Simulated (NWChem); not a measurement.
Molecule: CH4AlCl3O; SMILES of its parts CO.[Cl][Al]([Cl])[Cl]

```xyz
10

Al    -0.0088     0.2061    -0.1999
Cl     1.9521    -0.4318    -0.6816
Cl    -0.1978     2.1554     0.6157
Cl    -1.5433    -0.5363    -1.4404
C      0.0242    -2.0678     1.7572
O     -0.3117    -0.7042     1.4752
H      1.1144    -2.1909     1.8169
H     -0.3725    -2.6632     0.9263
H     -0.4645    -2.3750     2.6907
H     -0.1821    -0.1093     2.2288
```
Atoms are numbered in this order, from 1.

Computed with NWChem. Coordinates come from a PBE0/def2-SVP optimisation. B3LYP is NWChem's, with the RPA form of VWN correlation. Vzz is the largest principal value of the second derivative of the potential at the nucleus (NWChem prints the opposite sign); η is the asymmetry. Non-relativistic.

### Question
What does the run give for B3LYP/def2-SVP? Quantities: Vzz Al1 (a.u.); η Al1; Vzz Cl2 (a.u.); η Cl2; Vzz Cl3 (a.u.); η Cl3; Vzz Cl4 (a.u.); η Cl4.

### Answer
* **Vzz Al1 (a.u.)**: 0.375
* **η Al1**: 0.09
* **Vzz Cl2 (a.u.)**: 1.271
* **η Cl2**: 0.10
* **Vzz Cl3 (a.u.)**: 1.255
* **η Cl3**: 0.19
* **Vzz Cl4 (a.u.)**: 1.304
* **η Cl4**: 0.13
